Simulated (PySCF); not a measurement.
C₂H₅FO₂Si, SMILES FC1([SiH3])OCO1. Geometry optimised at PBE0-D3(BJ)/def2-SVP. This is a generated structure with no PubChem entry under its InChIKey; it may be hypothetical.

Computed equilibrium geometry at PBE0-D3(BJ)/def2-SVP (PySCF confirms it by a frequency run) as bond lengths and angles, and its point group:
point group Cs.
Atoms: F1 C2 Si3 O4 C5 O6 H7 H8 H9 H10 H11. Bonds (Å): F1–C2 1.359, C2–Si3 1.927, C2–O4 1.399, C2–O6 1.399, Si3–H7 1.491, Si3–H8 1.490, Si3–H9 1.490, O4–C5 1.413, C5–O6 1.413, C5–H10 1.104, C5–H11 1.106. Angles (°): F1–C2–Si3 109.6, F1–C2–O4 110.9, F1–C2–O6 110.9, Si3–C2–O4 115.6, Si3–C2–O6 115.6, O4–C2–O6 93.4, C2–Si3–H7 107.3, C2–Si3–H8 108.7, C2–Si3–H9 108.7, H7–Si3–H8 110.6, H7–Si3–H9 110.6, H8–Si3–H9 110.7, C2–O4–C5 87.2, O4–C5–O6 92.2, O4–C5–H10 112.7, O4–C5–H11 113.7, O6–C5–H10 112.7, O6–C5–H11 113.7, H10–C5–H11 110.8, C2–O6–C5 87.2.
